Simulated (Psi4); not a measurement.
C$_{2}$H$_{2}$N$_{3}$ (SMILES [c]1ncn[nH]1), doublet, geometry from GFN2-xTB.

Here is a job for Psi4.
```
memory 2 GB

molecule {
0 2
C    -0.60350757   -0.82796458   -0.48881943
N     0.68981498   -0.87913391   -0.50636726
C     1.03177486    0.24989577    0.15562002
N     0.00120577    0.96304564    0.56190122
N    -1.06411527    0.25387661    0.13799864
H     2.04740336    0.53679080    0.33267363
H    -2.00534541    0.56710358    0.31179463
}

set {
  basis sto-3g
  reference uks
}

energy('b97m-v')
print_variables()
```

Task: What does this run give for the dipole moment, nuclear repulsion energy?

Result: 
```yaml
dipole_moment: 2.41 D
nuclear_repulsion_energy: 157.9325 Eh
```

The dipole moment belongs to the state on which the SCF converged, which isn't shown to be the lowest. The nuclear repulsion energy depends on the geometry alone.

Task: Roughly what does it cost on one core?

Result: roughly 2.4 core-minutes.
